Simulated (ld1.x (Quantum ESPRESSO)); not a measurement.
**Building the RRKJ potential for erbium (Er) (LDA (PZ), fully relativistic).**

The input file (ld1.x (Quantum ESPRESSO) 7.5):

```
&input
   title='Er', zed=68., rel=2, dft='PZ', iswitch=3,
   config='[Xe] 4f12 5d0 6s1.75 6p0.25', rel_dist='average',
   nld=7, rlderiv=2.90, eminld=-6.0, emaxld=5.0, deld=0.02
 /
 &inputp
   pseudotype=2, tm=.false., lloc=2,
   nlcc=.false.,
   file_pseudopw='Er.UPF', file_wfcaegen='ae.wfc', file_wfcncgen='nc.wfc', file_beta='beta', file_chi='chi'
 /
4
5S  1  0   2.00   0.00  1.65  1.65  0.0
5P  2  1   6.00   0.00  0.60  0.60  0.0
4F  4  3  12.00   0.00  0.60  0.60  0.0
5D  3  2   0.00   0.00  2.65  2.65  0.0
 &test
   configts(1)='4f12 5s2 5p6 5d0 6s1.75 6p0.25'
 /
```

Command:

```bash
ld1.x < Er.in > Er.out
```

Resulting log (shortened: banner, matrices, multipoles, cross overlaps and the repeated all-electron block are left out):

```
[... start of the log left out ...]
     ------------------------ End of All-electron run ------------------------

     --------------------- Generating NC pseudopotential ---------------------

      Generating local pot.: lloc=2, j= 1.50, matching radius rcloc =   2.6500

      Generating local pot.: lloc=2, j= 2.50, matching radius rcloc =   2.6500

     Fully relativistic calculation: |psi|^2

     Wfc 5S LC norm =  0.99969655 SC norm =  0.00030339 missing  0.00000006

     Wfc 5P LC norm =  0.99976424 SC norm =  0.00023566 missing  0.00000009

     Wfc 5P LC norm =  0.99979784 SC norm =  0.00020165 missing  0.00000051

     Wfc 4F LC norm =  0.99936116 SC norm =  0.00063884 missing  0.00000000

     Wfc 4F LC norm =  0.99937968 SC norm =  0.00062005 missing  0.00000027

      Wfc   5S  rcut= 1.658  Estimated cut-off energy=       47.81 Ry
      This function has    0 nodes for 0 < r <    1.658

      Wfc   5P  rcut= 0.595  Estimated cut-off energy=      619.39 Ry
      This function has    0 nodes for 0 < r <    0.595

      Wfc   5P  rcut= 0.595  Estimated cut-off energy=      570.57 Ry
     l=   1 Node at 0.07851169
      This function has    1 nodes for 0 < r <    0.595

 %%%%%%%%%%%%%%%%%%%%%%%%%%%%%%%%%%%%%%%%%%%%%%%%%%%%%%%%%%%%%%%%%%%%%%%%%%%%%%
     Error in routine compute_phi (1):
     phi has nodes before r_c
 %%%%%%%%%%%%%%%%%%%%%%%%%%%%%%%%%%%%%%%%%%%%%%%%%%%%%%%%%%%%%%%%%%%%%%%%%%%%%%

     stopping ...
```

The run stopped because the RRKJ expansion in Bessel functions gave a pseudo-wave with a node inside its radius.

The run took about 0.24 s on one core of a shared server CPU.
